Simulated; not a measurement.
Computed with an electronic-structure code on PBE0-D4/def2-TZVP structures; ΔE is electronic, products minus reactants. CCSD(T)/CBS adds triple-zeta CCSD(T) − MP2 to the extrapolated MP2 energy (def2 sets, frozen cores). DFT in def2-TZVPP. B3LYP here is the variant with VWN-RPA as its local correlation; programs differ in this. Each species was taken in one conformer, which may not be the lowest. Close contacts that the SMILES don't draw, and that count in the energies: Al···S 2.55 Å in `F[CH](S)[AlH][SiH3]`.

Consider the redistribution: `F[CH](S)[AlH][SiH3]` + `C[SiH2]B[SiH3]` → `[SiH3][BH][AlH][SiH3]` + `C[SiH2]C(F)S`.

(1) Is it downhill or uphill in electronic energy at CCSD(T)/CBS, and by how much? (Best estimate.)

(2) What do these levels give: B3LYP-D4, ωB97X-V, ωB97M-V, B2PLYP, PBE, PBE0, B3LYP, HF/def2-TZVPP, SCS-MP2/def2-TZVPP, SCS-MP2/def2-QZVPP, MP2/CBS(def2), CCSD/CBS(def2)? (An estimate is asked.)

Largest T1 diagnostic among the species: 0.014.

Answers

(1) The program gave: Uphill: ΔE = +15.5 kJ/mol.

(2) The program gave: B3LYP-D4 15.3, ωB97X-V 15.0, ωB97M-V 17.5, B2PLYP 14.0, PBE 22.0, PBE0 19.6, B3LYP 12.4, HF/def2-TZVPP -1.0, SCS-MP2/def2-TZVPP 13.7, SCS-MP2/def2-QZVPP 13.8, MP2/CBS(def2) 18.2, CCSD/CBS(def2) 11.9 kJ/mol.

In def2-TZVPP, CCSD(T) changes the Hartree–Fock value by +16.0 kJ/mol (the triples alone add +3.6 kJ/mol) and MP2 changes it by +18.7 kJ/mol.

Wall times of runs on species here (11 to 13 atoms): PBE0-D4/def2-TZVPP single point (4 runs), 2.1 to 4.9 s each; B97M-V/def2-TZVPP single point (2 runs), 8.5 to 13 s each; MP2/def2-QZVPP single point (4 runs), 17 to 40 s each; PBE0-D4/def2-TZVP vibrational analysis (2 runs), 2.8 to 3.7 min each. They ran on 4 threads of various Arm Neoverse and Intel Xeon processors (where recorded). Some hosts were shared, and the program was a development build.
